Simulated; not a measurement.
A set of 12 reactions (atomization), with CCSD(T)/CBS values in kJ/mol:

```csv
reaction,ΔE
`FC/N=C1/BO1` → B• + 2 C• + F• + 3 H• + N• + O•,3731.4
`B[SiH](C)[SiH3]` → B• + C• + 9 H• + 2 Si•,4200.1
`OB(F)[NH][GeH3]` → B• + F• + Ge• + 5 H• + N• + O•,3733.1
`[F][Sb]([F])[SiH3]` → 2 F• + 3 H• + Sb• + Si•,2050.4
`[SiH3][SiH]1CCS1` → 2 C• + 8 H• + S• + 2 Si•,4485.2
`[F][In]1[CH2][SiH2][NH]1` → C• + F• + 5 H• + In• + N• + Si•,3362.8
`C[CH2][AlH][SiH3]` → Al• + 2 C• + 9 H• + Si•,4277.3
`O[SiH2]PS` → 5 H• + O• + P• + S• + Si•,2797.0
`[NH2][Ga]([NH2])[OH]` → Ga• + 5 H• + 2 N• + O•,3026.7
`N=CC(=N)O[SiH3]` → 2 C• + 6 H• + 2 N• + O• + Si•,4636.5
`[BH2-]1[NH2+][BH2-][NH2+]1` → 2 B• + 8 H• + 2 N•,4271.3
`[NH2][MgH]` → 3 H• + Mg (atom) + N•,1282.5
```

Calculated with an electronic-structure code (gas phase, PBE0-D4/def2-TZVP geometries, no zero-point term in ΔE). CCSD(T)/CBS is the MP2 limit (def2-TZVPP, def2-QZVPP) plus CCSD(T) − MP2 in def2-TZVPP, frozen cores. This one scheme is used for every species, atoms too. Functionals use def2-TZVPP. B3LYP here is the variant with VWN-RPA as its local correlation; programs differ in this. Open shells (•) are unrestricted, without spin–orbit coupling. Spin–orbit coupling would lower the free atoms: a little for Al, B, C, F, O, S, Si; clearly for Ga, Ge; strongly for In. def2 core potentials past Kr. For Ga, Ge, In, Mg, Sb outer-core shells are correlated without core-valence functions, so the limit isn't a true one: a few kJ/mol of doubt a bond, and 10 to 20 or more in all where bonds break to atoms. Scalar relativity is left out up to krypton. Each species was taken in one conformer, which may not be the lowest.

Give the mean, mean absolute and largest difference (level minus CCSD(T)/CBS, kJ/mol) for: PBE-D4, PBE0-D4, B3LYP-D4, ωB97M-V, PBE0, B3LYP, HF/def2-TZVPP, MP2/def2-TZVPP, SCS-MP2/def2-TZVPP, CCSD/def2-TZVPP, CCSD(T)/def2-TZVPP, HF/def2-QZVPP, SCS-MP2/def2-QZVPP, CCSD/CBS(def2). (An estimate is asked.)

The program gave:
```tsv
level	mean	mean absolute	largest
PBE-D4	53.2	53.9	220.3
PBE0-D4	-13.7	33.1	67.2
B3LYP-D4	-1.3	21.8	-49.9
ωB97M-V	7.0	20.2	46.3
PBE0	-31.0	42.0	-69.7
B3LYP	-34.4	38.5	-88.2
HF/def2-TZVPP	-1009.7	1009.7	-1499.2
MP2/def2-TZVPP	-58.6	64.8	-108.9
SCS-MP2/def2-TZVPP	-58.9	58.9	-87.6
CCSD/def2-TZVPP	-156.2	156.2	-239.1
CCSD(T)/def2-TZVPP	-102.5	102.5	-144.9
HF/def2-QZVPP	-1002.3	1002.3	-1489.5
SCS-MP2/def2-QZVPP	10.6	19.7	51.6
CCSD/CBS(def2)	-53.7	53.7	-94.3
```

The largest T1 diagnostic in the set is 0.018, for Al• (customary mark 0.045).

CCSD(T)/CBS is a level of theory with its own doubt, and the functionals carry their triple-zeta basis error, so these figures describe this set and don't rank the functionals.

Wall times of runs on species here (5 to 13 atoms): PBE-D4/def2-TZVPP single point (12 runs), 0.85 to 12 s each on 2 to 4 threads; B3LYP-D4/def2-TZVPP single point (12 runs), 1 to 14 s each on 2 to 4 threads; wB97M-V/def2-TZVPP single point (12 runs), 3.2 to 27 s each on 2 to 4 threads; MP2/def2-QZVPP single point (11 runs), 7 to 63 s each on 2 to 4 threads; CCSD(T)/def2-QZVPP single point, 55 s on 2 threads; PBE0-D4/def2-TZVP vibrational analysis (8 runs), 17 s to 2.7 min each on 2 to 4 threads. They ran on various AMD EPYC, Arm Neoverse and Intel Xeon processors (where recorded). Some hosts were shared, and the program was a development build.
